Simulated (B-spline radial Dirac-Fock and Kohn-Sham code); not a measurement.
**Binding energies of Mt¹⁰¹⁺**

System: Mt¹⁰¹⁺, 1s2 2s2 2p4 (predicted ground configuration); nuclear rms radius 6.0196 fm (A = 277).

Input of the calculation (task.json; shells as n, l, electrons):

```json
{"items": [{
  "Z": 109,
  "q": 101,
  "cfg": [[1, 0, 2], [2, 0, 2], [2, 1, 4]],
  "A": 277,
  "rrms": 6.0196,
  "do": ["binding"]
}]}
```

Launch: `python xray_run.py task.json out`

The computed values come from a radial atomic solver: multi-electron Dirac-Fock with separately optimised hole states, Breit and Lamb-shift corrections added in first order. The model has no electron correlation. Energies are counted from the vacuum level.

All terms are in eV, carry their sign (relaxation lowers the binding energy) and add up to the binding energy; ⟨r⟩ is the mean radius of the orbital in the initial state.

```tsv
subshell	−ε (Koopmans)	relaxation	Gaunt	retardation	QED	binding energy	⟨r⟩ (bohr)
K (1s)	192385.6	-27.12	-838.92	55.47	-482.13	191092.9	0.010
L1 (2s)	48286.5	-2.95	-110.29	8.43	-94.60	48087.1	0.042
L2,3 (2p)	41120.6	-3.04	-123.28	24.21	-17.49	41001.0	0.045
```

For the deepest level, K (1s), the Breit terms make up -0.410 % of the binding energy, QED -0.252 % and orbital relaxation -0.014 %.

Going to the tabulated ground configuration of the next ion removes an electron from L2,3 (2p), computed at 41001.0 eV. NIST lists 37800 ± 500 eV as the ionisation energy of this species (theoretical), -3201.01 eV from the computed value. Where a p, d or f shell is open in either ion the computed value averages over both j values and all terms, while the table refers to the lowest levels; that difference holds spin-orbit splitting (largest in heavy or highly charged ions), term energies where several electrons share open shells, and correlation, and it can reach 10 % or more.
